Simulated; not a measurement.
`C[C](=O)[GaH2]` + `N=CO` → `O/C=[N]/[GaH2]` + `CC=O`  (ligand exchange at a Ga–C bond)

Program: an electronic-structure code. Geometries: PBE0-D4/def2-TZVP. ΔE: electronic, gas phase. CBS: MP2 limit from def2 TZ/QZ plus the TZ coupled-cluster correction, frozen cores. This one scheme is used for every species. DFT in def2-TZVPP. For Ga outer-core shells are correlated without core-valence functions, which leaves a few kJ/mol of doubt a bond. Scalar relativity is left out up to krypton. One conformer a species, not always the lowest.

```tsv
level	ΔE (kcal/mol)
revPBE-D4	-11.5
r2SCANh-D4	-13.4
ωB97M-V	-13.1
r2SCAN	-13.0
PBE0	-13.1
LC-ωPBE	-13.9
MP2/def2-SVP	-17.4
SCS-MP2/def2-QZVPP	-15.3
```

Question: What does CCSD(T)/CBS give? (Estimate.)

Answer: the program gave: -13.4 kcal/mol. The listed levels differ from it by 1.9, 0.0, 0.3, 0.4, 0.3, -0.5, -4.0, -1.9 kcal/mol.

Question: What do rigid-rotor, harmonic-oscillator terms from PBE0-D4/def2-TZVP frequencies (298.15 K, 1 bar) make of the CCSD(T)/CBS value? (An estimate is asked.)

Answer: Computed: ΔZPE = -0.2 kcal/mol, ΔH = -13.6 kcal/mol, ΔS = -1 J/(mol·K), ΔG = -13.5 kcal/mol.

Largest T1 diagnostic among the species: 0.017.

From PBE to PBE0 (25 % exact exchange), in def2-TZVPP and without D4, ΔE moves by −1.4 kcal/mol. In def2-TZVPP, CCSD(T) changes the Hartree–Fock value by +3.2 kcal/mol (the triples alone add +0.5 kcal/mol) and MP2 changes it by +1.8 kcal/mol.

CCSD(T)/CBS has its own doubt, a few kJ/mol and more with outer-core shells, so smaller differences from it don't rank the levels.

Wall-clock times of runs on species here (6 to 9 atoms): revPBE-D4/def2-TZVPP single point (4 runs), 0.65 to 2.5 s each on 2 to 4 threads; CCSD(T)/def2-SVP single point (4 runs), 0.55 to 8 s each on 2 to 4 threads; MP2/def2-QZVPP single point (2 runs), 8.5 to 27 s each on 2 threads; CCSD(T)/def2-QZVPP single point, 9.2 min on 2 threads. They ran on various AMD EPYC and Arm Neoverse processors. The hosts were shared, and the program was a development build.
